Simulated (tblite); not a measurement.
C₆H₅NO₂S.
Numbering: `[CH3:1][C:2]1=[C:3]([C:4]#[N:5])[S:6](=[O:7])(=[O:8])[CH:9]=[CH:10]1` (hydrogens: H11, H12, H13 on C1; H14 on C9; H15 on C10)

Structure optimised with GFN2-xTB, isolated species.

(1) Give the optimised bond lengths and angles.

Results:

(1) 
```csv
bond,length (pm)
C1–C2,148.8
C2=C3,134.2
C3–C4,138.7
C4≡N5,114.9
C3–S6,181.9
"S6=O7, S6=O8",143.2
S6–C9,180.5
C9=C10,132.5
C2–C10,146.3
"C1–H11, C1–H12, C1–H13",108.9
C9–H14,107.1
C10–H15,108.0
```

Bonds in one row agree within 1 pm and their mean is given. A selection of angles:
```csv
angle,degrees
C2–C1–H11,109.8
C2–C1–H13,111.1
H11–C1–H12,107.7
H11–C1–H13,109.2
C1–C2–C3,126.1
C1–C2–C10,119.7
C3–C2–C10,114.2
C2–C3–C4,130.0
C2–C3–S6,108.9
C4–C3–S6,121.1
C3–C4–N5,179.3
C3–S6–O7,110.8
C3–S6–C9,91.8
O7–S6–O8,118.7
O7–S6–C9,110.7
S6–C9–C10,108.7
S6–C9–H14,122.1
C10–C9–H14,129.2
C9–C10–H15,124.8
C2–C10–C9,116.4
C2–C10–H15,118.7
```

Torsions: C1–C2–C3–C4 0° (synperiplanar); C2–C3–S6–O7 -113° (anticlinal); C3–S6–C9–C10 0° (synperiplanar); S6–C9–C10–C2 0° (synperiplanar); C1–C2–C10–C9 180° (antiperiplanar).

The 5-membered ring C2–C3–S6–C9–C10 has internal angles of 91.8° to 116.4° (sum 540°, against 540° for a flat polygon); it is planar, 0.00 Å rms from its mean plane, widest ring torsion 0°. The C–C distances run from 1.325 Å (C9=C10, drawn double) to 1.488 Å (C1–C2, drawn single), a spread of 0.163 Å. S6 (sulfonyl sulfur) has angles from 91.8° to 118.7°. Of the pairs four or more bonds apart, C4···H13 is among the closest relative to their van der Waals radii: 2.73 Å, 94 % of the sum of Bondi's values.

Point group: Cs (every atom within 0.08 Å of its image). Its GFN2-xTB frequencies are all real (lowest 72 cm⁻¹).

Time: 0.3 s. Hardware: one thread of an Arm Neoverse N1, no GPU (shared host). This is the geometry optimisation.

The numbers are calculated, not measured.
